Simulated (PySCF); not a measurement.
Broadened absorption spectrum of C6H12P2

C₆H₁₂P₂.
Geometry (PBE0-D3(BJ)/def2-SVP, Å), atoms numbered from 1 in this order:
```xyz
20
C6H12P2 angstrom
C      3.2831   -2.1547    0.3986
C      1.9431   -1.5998    0.4556
C      0.8172   -1.1338    0.4900
P     -0.8257   -0.5071    0.7010
C     -0.5357    1.2875    0.2892
C      0.2765    2.0051    1.3556
C     -1.6025   -1.0881   -0.8827
P     -1.8384   -2.9267   -1.0499
H      4.0146   -1.3954    0.0802
H      3.3302   -2.9861   -0.3226
H      3.6005   -2.5419    1.3798
H     -1.5404    1.7355    0.1987
H     -0.0526    1.3653   -0.6989
H      0.4032    3.0700    1.1066
H     -0.2115    1.9448    2.3409
H      1.2793    1.5610    1.4523
H     -1.0339   -0.7395   -1.7610
H     -2.6033   -0.6278   -0.9411
H     -2.3356   -3.1598    0.2713
H     -0.5055   -3.3060   -0.6986
```

Theory: PySCF, TDDFT wB97X-D/def2-SVPD, vertical, gas phase, core orbitals frozen in the response.

Each state is given a Gaussian of 0.5 eV full width at half maximum, with ε(max) = 2.175×10⁸ f / Δν̃ (Δν̃ the width in cm⁻¹). The width is an assumption, not a result. The curve ends short of the highest state used, and states not computed would add to its high-energy end.

```json
{"E (eV)": "4.47", "ε (L mol⁻¹ cm⁻¹)": "2"}
{"E (eV)": "4.52", "ε (L mol⁻¹ cm⁻¹)": "5"}
{"E (eV)": "4.57", "ε (L mol⁻¹ cm⁻¹)": "11"}
{"E (eV)": "4.63", "ε (L mol⁻¹ cm⁻¹)": "25"}
{"E (eV)": "4.68", "ε (L mol⁻¹ cm⁻¹)": "46"}
{"E (eV)": "4.73", "ε (L mol⁻¹ cm⁻¹)": "82"}
{"E (eV)": "4.78", "ε (L mol⁻¹ cm⁻¹)": "138"}
{"E (eV)": "4.83", "ε (L mol⁻¹ cm⁻¹)": "220"}
{"E (eV)": "4.88", "ε (L mol⁻¹ cm⁻¹)": "330"}
{"E (eV)": "4.93", "ε (L mol⁻¹ cm⁻¹)": "470"}
{"E (eV)": "4.99", "ε (L mol⁻¹ cm⁻¹)": "667"}
{"E (eV)": "5.04", "ε (L mol⁻¹ cm⁻¹)": "843"}
{"E (eV)": "5.09", "ε (L mol⁻¹ cm⁻¹)": "1012"}
{"E (eV)": "5.14", "ε (L mol⁻¹ cm⁻¹)": "1157"}
{"E (eV)": "5.19", "ε (L mol⁻¹ cm⁻¹)": "1268"}
{"E (eV)": "5.24", "ε (L mol⁻¹ cm⁻¹)": "1346"}
{"E (eV)": "5.29", "ε (L mol⁻¹ cm⁻¹)": "1404"}
{"E (eV)": "5.35", "ε (L mol⁻¹ cm⁻¹)": "1490"}
{"E (eV)": "5.40", "ε (L mol⁻¹ cm⁻¹)": "1619"}
{"E (eV)": "5.45", "ε (L mol⁻¹ cm⁻¹)": "1836"}
{"E (eV)": "5.50", "ε (L mol⁻¹ cm⁻¹)": "2160"}
{"E (eV)": "5.55", "ε (L mol⁻¹ cm⁻¹)": "2585"}
{"E (eV)": "5.60", "ε (L mol⁻¹ cm⁻¹)": "3074"}
{"E (eV)": "5.65", "ε (L mol⁻¹ cm⁻¹)": "3566"}
{"E (eV)": "5.71", "ε (L mol⁻¹ cm⁻¹)": "4056"}
{"E (eV)": "5.76", "ε (L mol⁻¹ cm⁻¹)": "4301"}
{"E (eV)": "5.81", "ε (L mol⁻¹ cm⁻¹)": "4352"}
{"E (eV)": "5.86", "ε (L mol⁻¹ cm⁻¹)": "4210"}
{"E (eV)": "5.91", "ε (L mol⁻¹ cm⁻¹)": "3916"}
{"E (eV)": "5.96", "ε (L mol⁻¹ cm⁻¹)": "3543"}
{"E (eV)": "6.01", "ε (L mol⁻¹ cm⁻¹)": "3183"}
{"E (eV)": "6.07", "ε (L mol⁻¹ cm⁻¹)": "2889"}
{"E (eV)": "6.12", "ε (L mol⁻¹ cm⁻¹)": "2838"}
{"E (eV)": "6.17", "ε (L mol⁻¹ cm⁻¹)": "3003"}
{"E (eV)": "6.22", "ε (L mol⁻¹ cm⁻¹)": "3389"}
{"E (eV)": "6.27", "ε (L mol⁻¹ cm⁻¹)": "3980"}
{"E (eV)": "6.32", "ε (L mol⁻¹ cm⁻¹)": "4747"}
{"E (eV)": "6.37", "ε (L mol⁻¹ cm⁻¹)": "5650"}
{"E (eV)": "6.43", "ε (L mol⁻¹ cm⁻¹)": "6855"}
{"E (eV)": "6.48", "ε (L mol⁻¹ cm⁻¹)": "7907"}
{"E (eV)": "6.53", "ε (L mol⁻¹ cm⁻¹)": "8953"}
{"E (eV)": "6.58", "ε (L mol⁻¹ cm⁻¹)": "9942"}
{"E (eV)": "6.63", "ε (L mol⁻¹ cm⁻¹)": "10828"}
{"E (eV)": "6.68", "ε (L mol⁻¹ cm⁻¹)": "11574"}
```

Question: Locate the maxima and give the states behind the curve.

Answer: 214 nm (5.80 eV), ε about 4400, made up of S2 (98%) (ε in L mol⁻¹ cm⁻¹; maxima over ε = 5, shares over 10%). At its high-energy end, 6.68 eV, the curve is still rising (ε about 12000, from S5, S6 and S7). The states used: S1 5.22 eV (f 0.022); S2 5.79 eV (f 0.079); S3 6.36 eV (f 0.037); S4 6.43 eV (f 0.0083); S5 6.57 eV (f 0.027); S6 6.66 eV (f 0.085); S7 6.86 eV (f 0.109); S8 7.13 eV (f 0.102); S9 7.19 eV (f 0.034); S10 7.28 eV (f 0.055).

Question: Does any computed singlet lie in the visible range?

Answer: No computed singlet lies in the visible range (380 to 750 nm); the lowest, at 237 nm, stands 1.96 eV above its violet end (3.26 eV).

Question: Coming from long wavelengths, where does ε first pass 100 L mol⁻¹ cm⁻¹?

Answer: At about 261 nm (4.75 eV), 0.47 eV below S1.

Question: On this curve, what absorbance would a 10⁻³ mol/L sample give at 193 nm over a 1 cm path?

Answer: 193 nm is 6.424 eV, where ε is about 6700 L mol⁻¹ cm⁻¹, so A = ε c l ≈ 6.7 (Beer–Lambert, with the gas-phase spectrum and the assumed width).

All these states lie below the vertical ionisation energy of 8.21 eV (ΔSCF).

Time: 4.0 min of wall time (grids of density and orbitals included); peak memory 1.3 GiB. Hardware: one thread of an Arm Neoverse V2, shared host with 96 logical CPUs at a one-minute load of 47.

One conformer stands for the species.
